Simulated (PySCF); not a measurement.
TDDFT excited states: C7H13MoN3O3

Species: fac-Mo(dien)(CO)3, C₇H₁₃MoN₃O₃ (singlet state).
SMILES: `[O+]#[C-]->[Mo]12(<-[C-]#[O+])(<-[C-]#[O+])<-[NH2]CC[NH]->1CC[NH2]->2`

Level of theory: TDDFT CAM-B3LYP/def2-SVPD, vertical, gas phase, core orbitals frozen in the response, def2 core potentials past Kr (PySCF). Geometry: PBE0-D3(BJ)/def2-SVP; no solvent, vibrations or thermal averaging. Spin–orbit coupling is left out.

List the vertical singlet excitations with oscillator strengths and describe the spectrum.

```tsv
state	E (eV)	E (kJ/mol)	λ (nm)	f	main configurations (H = HOMO, L = LUMO)
S1	3.17	306	391.4	0.0022	H-1→L (32%), H-1→L+1 (28%), H-1→L+4 (20%)
S2	3.27	315	379.3	0.0009	H→L (26%), H→L+1 (23%), H→L+4 (14%)
S3	3.37	325	367.7	0.0088	H-2→L (23%), H-2→L+1 (15%), H-1→L+2 (14%)
S4	3.50	338	354.1	0.0029	H→L+2 (46%), H→L+5 (12%), H→L+7 (10%)
S5	3.74	361	331.7	0.016	H-1→L+2 (35%), H→L (32%), H-1→L+5 (8%)
S6	3.78	365	327.7	0.0053	H-1→L (40%), H-2→L+2 (29%)
S7	3.80	367	326.1	0.019	H→L+1 (24%), H→L (22%), H-2→L (22%)
S8	3.94	380	314.9	0.033	H-2→L+2 (25%), H-1→L+1 (22%), H-1→L (18%)
S9	3.99	385	310.4	0.011	H-2→L (41%), H-2→L+1 (28%), H-2→L+4 (11%)
S10	4.50	434	275.8	0.0097	H→L+3 (42%), H→L+1 (22%), H→L+4 (20%)
```

Triplets (Tamm–Dancoff): T1 2.83 eV, H→L+1 (28%), H→L+4 (25%), H→L (17%); T2 2.89 eV, H-1→L+1 (30%), H-1→L+4 (29%), H-1→L (22%); T3 3.06 eV, H-2→L+1 (23%), H-2→L+4 (21%), H-2→L (15%); T4 3.19 eV, H→L+2 (41%), H→L+5 (14%), H→L+7 (13%).

The lowest singlet lies at 3.17 eV (391 nm, visible) and is very weak; its leading configuration is HOMO-1→LUMO (32%). The strongest level in the table is S8 at 3.94 eV (315 nm, f = 0.033). For S1 the Löwdin share of molybdenum is 54% in HOMO-1 and 22% in LUMO. Weighted by f, the mean energy of these states is 3.85 eV. Orbital energies (eV): HOMO-3 -9.98, HOMO-2 -6.00, HOMO-1 -5.90, HOMO -5.87, LUMO 0.03, LUMO+1 0.60, LUMO+2 0.64. The listed states span 1.33 eV, and the widest gap between neighbours is 0.50 eV (S9 to S10). S1 lies in the visible range (380 to 750 nm), at 391 nm, f = 0.0022; light of that wavelength is violet, and its complementary colour is yellow-green; a Tamm–Dancoff triplet lies at 438 nm, without intensity as long as spin–orbit coupling is left out. Singlets were solved by full linear response, triplets in the Tamm–Dancoff approximation.

Time: 3.4 min wall, 7.4 min CPU (grids of density and orbitals included); peak memory 4.1 GiB. Hardware: 2 threads of an Intel Xeon 6975P-C, shared host.
